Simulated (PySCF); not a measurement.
Precursor series Ti CH3-Br. All species are isolated molecules in the gas phase. One relaxed conformer stands for each flexible species; it need not be the lowest.

These are B3LYP-D3(BJ)/def2-TZVP // PBE-D3(BJ)/def2-SVP (PySCF 2.14.0) values and carry that method's errors. All candidates: neutral, multiplicity 1. B3LYP has the VWN-RPA correlation part, as in Gaussian. 

```yaml
dipole_moment: 0.00 D
HOMO–LUMO gap: 5.63 eV
HOMO: -7.28 eV
```

### Question
Say which member has these values.
(A) [Ti(Br)4]
(B) [Ti(CH3)(Br)3]
(C) [Ti(CH3)3(Br)]
(D) [Ti(CH3)4]

### Answer
D, [Ti(CH3)4]. The others give [Ti(CH3)(Br)3]: 1.47 D, 4.86 eV, -8.31 eV; [Ti(Br)4]: 0.00 D, 4.51 eV, -8.50 eV; [Ti(CH3)3(Br)]: 1.95 D, 5.39 eV, -7.75 eV
